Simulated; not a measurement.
The numbers below are computed, except where a source is named.
Task: Cm35+, configuration [Kr] 4d10 4f14 5s1. Level of theory: scalar-relativistic Kohn-Sham, r2SCAN, spin-polarised, spherical densities, finite nucleus; open shells are filled with parallel spins first (spin-orbit coupling, left out, can overturn this in heavy ions); meta-GGA in the generalised Kohn-Sham scheme; Fermi nuclear charge, rms radius 5.8153 fm (a radial shooting solver on a logarithmic mesh with Libxc functionals). Some entries of the table are withheld. Estimate them.

| orbital | occ. | eigenvalue (eV) | <1/r> (bohr^-1) | r(max) (bohr) |
|---|---|---|---|---|
| 1s up | 1 | -129979.2 | 132.6 | 0.007508 |
| 1s down | 1 | -129978.7 | 132.6 | 0.007508 |
| 2s up | 1 | -25651.01 | 31.32 | 0.04516 |
| 2s down | 1 | -25650.72 | 31.32 | 0.04516 |
| 2p up | 3 | -21191.57 | 25.53 | 0.03907 |
| 2p down | 3 | -21191.28 | 25.53 | 0.03907 |
| 3s up | 1 | -7385.827 | 11.53 | 0.1280 |
| 3s down | 1 | -7385.498 | 11.53 | 0.1280 |
| 3p up | 3 | -6154.640 | 9.912 | 0.1318 |
| 3p down | 3 | -6154.303 | 9.912 | 0.1318 |
| 3d up | 5 | -5155.208 | 9.141 | 0.1080 |
| 3d down | 5 | -5154.841 | 9.141 | 0.1080 |
| 4s up | 1 | -2703.916 | 5.083 | 0.2834 |
| 4s down | 1 | -2703.074 | 5.083 | 0.2834 |
| 4p up | 3 | -2295.865 | 4.449 | 0.3040 |
| 4p down | 3 | -2294.955 | 4.451 | 0.3040 |
| 4d up | 5 | -1909.298 | 4.043 | 0.3054 |
| 4d down | 5 | -1908.196 | 4.046 | 0.3054 |
| 4f up | 7 | -1513.579 | (1) | 0.2611 |
| 4f down | 7 | -1512.467 | (2) | 0.2611 |
| 5s up | 1 | -1322.588 | (3) | 0.5563 |
| 5s down | 0 | -1316.175 | (4) | 0.5555 |
| 5p up | 0 | -1168.378 | 2.310 | 0.6044 |
| 5p down | 0 | -1162.137 | 2.308 | 0.6043 |
| 6s down | 0 | -791.6750 | 1.569 | (5) |
| 6s up | 0 | -790.8191 | 1.579 | (6) |

Result: 
(1) 4f up <1/r> (bohr^-1): 3.733
(2) 4f down <1/r> (bohr^-1): 3.736
(3) 5s up <1/r> (bohr^-1): 2.576
(4) 5s down <1/r> (bohr^-1): 2.580
(5) 6s down r(max) (bohr): 0.9500
(6) 6s up r(max) (bohr): 0.9482

The run behind this needed 0.24 s on one thread (processor not recorded).
